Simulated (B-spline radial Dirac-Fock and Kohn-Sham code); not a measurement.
ΔSCF core binding energies without Breit or QED terms, calculated with a radial atomic solver.

A sound run for Hs⁵⁺, configuration [Rn] 5f14 6d3 (predicted ground configuration): The ground state converged in 10 iterations, with total energy -42832.53488 Ha, virial ratio 1.72911 and highest orbital energy -61.20 eV. ΔSCF binding energies: K (1s) 174416.4 eV, L3 (2p3/2) 25157.2 eV, M5 (3d5/2) 5659.1 eV.

A second run, with one unsound setting: The ground state converged in 10 iterations, with total energy -42832.18045 Ha, virial ratio 1.72907 and highest orbital energy -56.92 eV. ΔSCF binding energies: K (1s) 174413.2 eV, L3 (2p3/2) 25153.9 eV, M5 (3d5/2) 5655.9 eV.

```
iter   energy (Ha)        error
   1   -42822.94390797  7.50e+00
   2   -42831.42162945  3.63e-01
   3   -42832.11178738  1.63e-01
   4   -42832.17145568  6.76e-02
   5   -42832.17979319  1.43e-02
   6   -42832.18044120  1.05e-03
   7   -42832.18044945  4.87e-04
   8   -42832.18045270  3.84e-05
   9   -42832.18045272  2.79e-06
  10   -42832.18045272  6.12e-08
```

Q: Which fault fits the second run best?
A. box too small
B. speed of light below Z
C. functional not served
D. unbound anion

A: A. The input had rmax = 3.0: rmax squeezes the outer orbitals.
